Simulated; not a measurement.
RuCp(CO)2(CN) (C8H5NO2Ru) was relaxed with r2SCAN-D4 (def2-SVP) in these states: neutral singlet, neutral triplet. The geometries follow in no particular order.

In the def2 sets Ru takes a core potential; there is no spin–orbit coupling.

A:

```xyz
17

Ru    0.237   -0.493   -0.336
C    -0.765    1.543   -0.306
C     0.316    1.574    0.626
C     0.068    0.608    1.644
C    -1.196   -0.021    1.351
C    -1.707    0.554    0.154
H    -0.867    2.170   -1.190
H     1.211    2.189    0.538
H     0.710    0.400    2.499
H    -1.681   -0.791    1.951
H    -2.652    0.300   -0.326
C    -0.238   -1.148   -2.015
O    -0.569   -1.530   -3.050
C     0.792   -2.182    0.228
O     1.116   -3.216    0.615
C     2.076   -0.130   -1.014
N     3.150    0.173   -1.368
```

B:

```xyz
17

Ru   -0.279   -0.275    0.551
C     0.441    1.799   -0.251
C    -0.523    1.270   -1.165
C     0.051    0.118   -1.786
C     1.345   -0.088   -1.225
C     1.570    0.923   -0.250
H     0.308    2.674    0.387
H    -1.504    1.693   -1.381
H    -0.431   -0.507   -2.538
H     2.021   -0.910   -1.461
H     2.472    1.046    0.351
C     0.290   -0.678    2.275
O     0.665   -0.893    3.343
C    -0.247   -2.304    0.168
O    -0.707   -3.298    0.543
C    -2.165   -0.310    1.079
N    -3.308   -0.259    1.360
```

Q: Judge from the bond lengths which geometry belongs to which state (an estimate).

A: A is the neutral singlet (Ru1–C14 1.865 Å, Ru1–C5 2.264 Å, Ru1–C4 2.272 Å); B is the neutral triplet (Ru1–C14 2.066 Å, Ru1–C5 2.413 Å, Ru1–C4 2.393 Å).

At PBE0-D4/def2-TZVP a singlet lies 2.58 eV below the neutral triplet.

Run times: of two timed runs behind this (r2SCAN-D4/def2-SVP relaxation; inputs of 17 atoms), the shorter needed 27 s of wall time and the longer 2.2 min, on 4 threads of Intel Xeon at 2.6 GHz. Launch command: `dft run in.yaml --threads 4 --pin off --events-out ev --progress --plain --max-ram 6963MiB`. The hosts were shared with other jobs. The program was a development build.
